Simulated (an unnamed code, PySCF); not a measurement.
Stretching the Ga1–H2 bond in FGaH4O (SMILES O.[F][GaH2]) (multiplicity 1 held, fragments rigid). Energies count from the point at 1.557 Å.
Geometry at that point (charge 0, multiplicity 1):
```json
[
 {"atom": "Ga", "x (Å)": "0.3546", "y (Å)": "-0.4193", "z (Å)": "-0.0457"},
 {"atom": "H", "x (Å)": "0.6278", "y (Å)": "-1.1926", "z (Å)": "1.2783"},
 {"atom": "H", "x (Å)": "1.2666", "y (Å)": "-0.1870", "z (Å)": "-1.2956"},
 {"atom": "F", "x (Å)": "-1.4140", "y (Å)": "-0.2832", "z (Å)": "-0.4327"},
 {"atom": "O", "x (Å)": "0.0384", "y (Å)": "1.6280", "z (Å)": "0.6115"},
 {"atom": "H", "x (Å)": "-0.9085", "y (Å)": "1.5997", "z (Å)": "0.3859"},
 {"atom": "H", "x (Å)": "0.4416", "y (Å)": "2.3020", "z (Å)": "0.0500"}
]
```

```json
[
 {"level": "R-HF/3-21G", "energy at R = 4.984 Å (kJ/mol)": "701.6", "cost": "-"},
 {"level": "R-HF/cc-pVTZ", "energy at R = 4.984 Å (kJ/mol)": "652.3", "cost": "-"},
 {"level": "U-HF/cc-pVTZ", "energy at R = 4.984 Å (kJ/mol)": "280.9", "cost": "-"},
 {"level": "R-PBE/cc-pVTZ", "energy at R = 4.984 Å (kJ/mol)": "442.8", "cost": "×1"},
 {"level": "U-PBE/cc-pVTZ", "energy at R = 4.984 Å (kJ/mol)": "341.9", "cost": "-"},
 {"level": "R-r2SCAN/cc-pVTZ", "energy at R = 4.984 Å (kJ/mol)": "484.6", "cost": "×2"},
 {"level": "R-B3LYP/cc-pVTZ", "energy at R = 4.984 Å (kJ/mol)": "488.7", "cost": "×0.6"},
 {"level": "R-wB97X-V/cc-pVTZ", "energy at R = 4.984 Å (kJ/mol)": "611.0", "cost": "×2"},
 {"level": "U-wB97X-V/cc-pVTZ", "energy at R = 4.984 Å (kJ/mol)": "368.7", "cost": "-"},
 {"level": "R-MP2/cc-pVTZ", "energy at R = 4.984 Å (kJ/mol)": "496.6", "cost": "-"},
 {"level": "U-MP2/cc-pVTZ", "energy at R = 4.984 Å (kJ/mol)": "346.2", "cost": "-"},
 {"level": "R-SCS-MP2/cc-pVTZ", "energy at R = 4.984 Å (kJ/mol)": "470.1", "cost": "-"},
 {"level": "U-SCS-MP2/cc-pVTZ", "energy at R = 4.984 Å (kJ/mol)": "359.5", "cost": "-"},
 {"level": "U-CCSD/cc-pVTZ", "energy at R = 4.984 Å (kJ/mol)": "359.6", "cost": "-"},
 {"level": "R-CCSD(T)/cc-pVTZ", "energy at R = 4.984 Å (kJ/mol)": "319.5", "cost": "×10"},
 {"level": "U-CCSD(T)/cc-pVTZ", "energy at R = 4.984 Å (kJ/mol)": "359.5", "cost": "-"},
 {"level": "SC-NEVPT2 on CASSCF(2,2)/cc-pVTZ", "energy at R = 4.984 Å (kJ/mol)": "343.4", "cost": "-"},
 {"level": "FIC-NEVPT4(SD) on CASSCF(2,2)/cc-pVTZ", "energy at R = 4.984 Å (kJ/mol)": "358.5", "cost": "-"},
 {"level": "FIC-MRCISD on CASSCF(2,2)/cc-pVTZ", "energy at R = 4.984 Å (kJ/mol)": "353.0", "cost": "-"},
 {"level": "FIC-MRCISD+Q on CASSCF(2,2)/cc-pVTZ", "energy at R = 4.984 Å (kJ/mol)": "360.9", "cost": "-"}
]
```

The rows run from 280.9 (U-HF/cc-pVTZ) to 701.6 kJ/mol (R-HF/3-21G). In cc-pVTZ the value moves R-HF 652.3, R-MP2 496.6, R-CCSD(T) 319.5, a shift of -332.8 from R-HF to R-CCSD(T). At this length coupled cluster on a closed-shell reference breaks down: the R-CCSD(T) value falls below those of U-CCSD(T) (359.5) and FIC-MRCISD+Q (360.9), which is a failure of the method and not the bond's true energy.

R- and RO- levels are restricted; in cc, def2 and unpolarised 6-31G sets they are followed outwards from rest. U- levels take the lowest unrestricted solution at each point, which mixes spins at long bonds. Active spaces are followed from a long bond inwards. Curves can end on different states.

Frozen-core correlation. Filled d and f shells under p-block atoms count as core. Rows in 3-21G carry no dispersion term and start afresh at each structure; the Pople sets are all-electron and without relativity.

Doubts at one or more of the structures used: a restricted determinant that unrestricted orbitals would lower (R-HF/3-21G, R-HF/cc-pVTZ, R-PBE/cc-pVTZ, R-r2SCAN/cc-pVTZ, R-B3LYP/cc-pVTZ, R-wB97X-V/cc-pVTZ, R-MP2/cc-pVTZ, R-SCS-MP2/cc-pVTZ, R-CCSD(T)/cc-pVTZ); a spin-contaminated determinant (U-HF/cc-pVTZ, U-PBE/cc-pVTZ, U-wB97X-V/cc-pVTZ, U-MP2/cc-pVTZ, U-SCS-MP2/cc-pVTZ, U-CCSD/cc-pVTZ, U-CCSD(T)/cc-pVTZ); other coupled-cluster roots lie near (R-CCSD(T)/cc-pVTZ); T1 above 0.05 (R-CCSD(T)/cc-pVTZ).

Run with the unnamed code with Gaussian orbitals; PySCF for 3-21G rows.

Costs are rough ratios of core time to R-PBE/cc-pVTZ (about 5 s over the structures, on one shared machine); a dash marks a level with no comparable run of its own.
